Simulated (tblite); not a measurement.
Species: C₆H₁₂Ge₂.
Atom-mapped SMILES: `[GeH3:1][GeH2:2][C:3]1=[CH:4][C@H:5]1[CH:6]1[CH2:7][CH2:8]1` (hydrogens: H9, H10, H11 on Ge1; H12, H13 on Ge2; H14 on C4; H15 on C5; H16 on C6; H17, H18 on C7; H19, H20 on C8)

Computed with GFN2-xTB (tblite), gas phase: L-BFGS steps from a force-field or distance-geometry start until the largest atomic force falls under 0.01 eV/Å.

Geometry at step 3:
```
atom  x, y, z in Å
Ge1     2.4037    1.6135    0.5141
Ge2     1.9550   -0.5774    1.3422
C3      0.5091   -1.4583    0.4004
C4     -0.3528   -2.3961    0.1328
C5     -0.4789   -1.1748   -0.7212
C6     -1.5802   -0.2154   -0.4019
C7     -1.4147    1.1486   -0.9702
C8     -2.4275    0.1998   -1.5446
H9      3.5585    2.2406    1.2916
H10     1.1680    2.4810    0.6675
H11     2.7778    1.5459   -0.9608
H12     3.1892   -1.4696    1.1923
H13     1.5635   -0.5105    2.8191
H14    -0.8207   -3.3226    0.2771
H15    -0.0572   -1.2484   -1.7404
H16    -2.0396   -0.2881    0.5846
H17    -0.5299    1.3099   -1.5645
H18    -1.8110    1.9548   -0.3915
H19    -2.1696   -0.2341   -2.4928
H20    -3.4478    0.4118   -1.3206
```

Q: What forces act on the atoms?

A: 
| atom | Fx (eV/Å) | Fy (eV/Å) | Fz (eV/Å) |
| --- | --- | --- | --- |
| Ge1 | -0.092 | -0.215 | 0.026 |
| Ge2 | -0.046 | -0.080 | -0.024 |
| C3 | 0.507 | 0.232 | 0.301 |
| C4 | -0.043 | 0.274 | -0.310 |
| C5 | 0.556 | -0.601 | 0.513 |
| C6 | 0.427 | -0.385 | -0.151 |
| C7 | -0.196 | 0.014 | -0.232 |
| C8 | 0.130 | 0.285 | -0.024 |
| H9 | -0.312 | -0.018 | -0.313 |
| H10 | 0.355 | 0.007 | -0.108 |
| H11 | -0.050 | 0.223 | 0.324 |
| H12 | -0.245 | 0.063 | 0.190 |
| H13 | 0.147 | -0.186 | -0.210 |
| H14 | -0.079 | -0.560 | 0.244 |
| H15 | -0.673 | 0.404 | 0.380 |
| H16 | 0.273 | -0.241 | -0.235 |
| H17 | 0.051 | 0.338 | 0.110 |
| H18 | 0.163 | 0.498 | 0.029 |
| H19 | -0.366 | -0.053 | -0.190 |
| H20 | -0.507 | 0.000 | -0.320 |

The largest, 0.97 eV/Å, acts on C5; the rms over all components is 0.291 eV/Å. The forces sum to zero within rounding, as they must for an isolated molecule in no field.

Q: Give the force on C5 in Eh/bohr and in nN.

A: 0.966 eV/Å ÷ 51.422 = 0.01879 Eh/bohr, and 0.966 eV/Å × 1.602 = 1.55 nN.

Q: How far is this geometry from the end of the optimisation?

A: 0.242 eV above it, and 0.173 Å rms away after alignment. The bonds farthest from their final lengths, with half the difference of the two atoms' forces along the bond (positive lengthens):

| bond | now (Å) | final (Å) | force along bond (eV/Å) |
| --- | --- | --- | --- |
| Ge1–H9 | 1.527 | 1.500 | -0.13 |
| Ge1–H11 | 1.523 | 1.499 | -0.15 |
| Ge2–H12 | 1.530 | 1.509 | -0.13 |
| Ge2–C3 | 1.937 | 1.916 | -0.36 |
| Ge2–H13 | 1.529 | 1.509 | -0.12 |
| Ge1–H10 | 1.518 | 1.497 | -0.13 |

The angle farthest from its final value is C6–C5–H15, 121.4° against 113.8°.

Of the 6 listed bonds off by 0.010 Å or more, this force points towards the final length in 6.

The cost below is that of the whole relaxation. Time: 0.96 s of wall time. Hardware: Intel Xeon Platinum 8488C, one thread (shared host).
